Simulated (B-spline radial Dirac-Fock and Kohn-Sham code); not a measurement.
**Photoionisation of curium ions at Ag Kα (22162.9 eV)**

Level of theory: the independent-particle Dirac-Slater model, thresholds from Dirac-Fock; a B-spline atomic structure program. Cross sections in kb; a dash marks an empty subshell or a threshold above the photon energy.

```tsv
ion	configuration	total	4p3/2	4d5/2	4f7/2	5f5/2	7s
Cm	[Rn] 5f7 6d1 7s2	24.32	0.654	0.302	0.0261	0.00143	0.00243
Cm²⁺	[Rn] 5f8	24.31	0.654	0.302	0.0261	0.00155	–
Cm⁴⁺	[Rn] 5f6	24.32	0.654	0.302	0.0261	0.00133	–
Cm⁶⁺	[Rn] 5f4	24.33	0.654	0.302	0.0261	0.000996	–
```

Values without a named source are computed, but for edge energies of neutral atoms, which are taken from tables.
